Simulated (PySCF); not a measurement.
# 19F chemical shifts

Computed data (PySCF 2.14.0 with density-fitted response routines): geometry from GFN2-xTB, GIAO PBE0/pcSseg-1 shieldings. No solvent model, non-relativistic, a single conformation, averaged over atoms made equivalent by symmetry, fast rotation or ring inversion.

Shieldings were converted by a linear fit to measured shifts: 19F (scatter 6.0 ppm rms, 7.0 ppm with the 5 outliers that the fit left out vs CFCl3, solution or neat liquid, with a term for F on sp3 carbon). Occasional misses reach two or three times the rms, and more in compound classes unlike the fitted ones.

Problem. Give the 19F shifts of `C#C[C@H](F)[SiH2]C(=C)C`, `CSC1=C(F)N(C)CC1`.

Solution. 
| compound | environment | δ (ppm) |
| --- | --- | --- |
| C#C[C@H](F)[SiH2]C(=C)C | fluorine on an sp3 carbon | -218.5 |
| CSC1=C(F)N(C)CC1 | vinylic fluorine | -140.7 |

Problem. Order these by 19F shift, lowest first.
A. CCN(CC)/P=C\F
B. OCCC1=C(CF)[SiH2][SiH2]1
C. COCC(C)(C)C(=O)F
D. C#C[SiH2][Si@H]1C[C@H](CF)C1
E. C/C([SiH3])=C(\Cl)CC(F)F

Solution. B (-222.6 ppm, fluorine on an sp3 carbon), D (-212.8 ppm, fluorine on an sp3 carbon), A (-133.6 ppm, fluorine bonded to C), E (-115.9 ppm, fluorine of a CF2 group), C (19.8 ppm, fluorine bonded to C).

Timing: 7 timed runs behind this (PBE0/pcSseg-1 NMR shielding; inputs of 17 to 20 atoms) took 39 s to 2 min of wall time each (median 80 s), on one thread of various Arm Neoverse processors (where recorded). Some hosts were shared, so the times are rough.
